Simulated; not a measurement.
Be IV, 1 electrons, occupied as 1s1 (the NIST ground configuration).

All-electron calculation, scalar-relativistic Kohn-Sham, PBEsol, spin-unpolarised, spherical densities, finite nucleus; Fermi nuclear charge, rms radius 2.519 fm; without spin polarisation the odd electron is poorly described. Program: a radial shooting solver on a logarithmic mesh with Libxc functionals.

Energy parts (eV):
| part | energy |
|---|---|
| total | -210.600 |
| kinetic | 210.121 |
| electron-nucleus | -427.756 |
| Hartree | 33.263 |
| exchange-correlation | -26.228 |

Orbitals (lengths in bohr, moments of r in powers of bohr; <r^-3> diverges for s and p1/2; r(max) is where P^2 peaks):
| orbital | occ. | eigenvalue (eV) | r(max) | <r> | <r^-3> |
|---|---|---|---|---|---|
| 1s | 1 | -184.7302 | 0.2527 | 0.3845 | - |

The highest occupied level is 1s at -184.73 eV. The density falls to 0.001 e/bohr^3 at r = 1.27 bohr. For comparison, the ionisation energy in NIST's Atomic Spectra Database is 217.72 eV (theoretical). In exact Kohn-Sham theory the highest level is minus the ionisation energy, but local and semilocal functionals leave it too shallow, through self-interaction and a potential that decays too fast; potentials with the right tail come closer. The electron density at the nucleus is 19.91 e/bohr^3 (large components only).

Cost: the run behind this took 0.04 s of wall time on one thread (processor not recorded).
